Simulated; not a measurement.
CH4AlF3O (SMILES CO.[F][Al]([F])[F]), singlet, at a GFN2-xTB geometry (such geometries of metal compounds can be far from the true shape); CAM-B3LYP/6-311+G(2d,p).

The input:
Input:
```yaml
crystal:
  periodic: [false, false, false]
  atoms:
    - {symbol: Al, position_ang: [0.23331927, -0.01104741, 0.59960487]}
    - {symbol: F, position_ang: [0.93375791, 1.43925917, 0.95613534]}
    - {symbol: F, position_ang: [1.21275930, -1.30492830, 0.31687958]}
    - {symbol: F, position_ang: [-1.24415973, -0.36979092, 1.23210725]}
    - {symbol: C, position_ang: [-0.96996850, -0.25808285, -2.11169811]}
    - {symbol: O, position_ang: [-0.23991218, 0.48271890, -1.14534858]}
    - {symbol: H, position_ang: [-1.86190156, 0.28856489, -2.42314736]}
    - {symbol: H, position_ang: [-1.26592700, -1.18537054, -1.62551000]}
    - {symbol: H, position_ang: [-0.34545301, -0.48676107, -2.97709277]}
    - {symbol: H, position_ang: [0.05802197, 1.33306938, -1.48223554]}
basis:
  gaussian:
    orbitals: 6-311+G_2d_p_.json
hamiltonian:
  xc: cam_b3lyp
```
The basis file holds 6-311+G(2d,p) in the JSON format of the Basis Set Exchange.

Output, abridged:

```
Functional definition: CAM-B3LYP
1476 factors; their error is unknown
416 factors; integrals over basis functions are off by at most 2.2e-5 eV
mean field evaluation 1: about -17897.0552 eV, gradient 7.6e1 eV
mean field evaluation 2: about -17893.0889 eV, gradient 9.7e1 eV
mean field evaluation 4: about -17905.4489 eV, gradient 2.2e0 eV
mean field evaluation 8: about -17905.4636 eV, gradient 2.7e-2 eV
mean field -17905.45339756 eV, -658.0132756081 hartree, gradient 4.5e-5 eV, S^2 0.000000; 0 other end points of the search recorded, 0 dependent functions left out
reference -17905.45355922 eV, -658.0132815492 hartree; 29, 29 occupied and 165, 165 virtual orbitals, 1476 factors
Total energy: -17905.45355922 eV, -658.0132815492 hartree
```
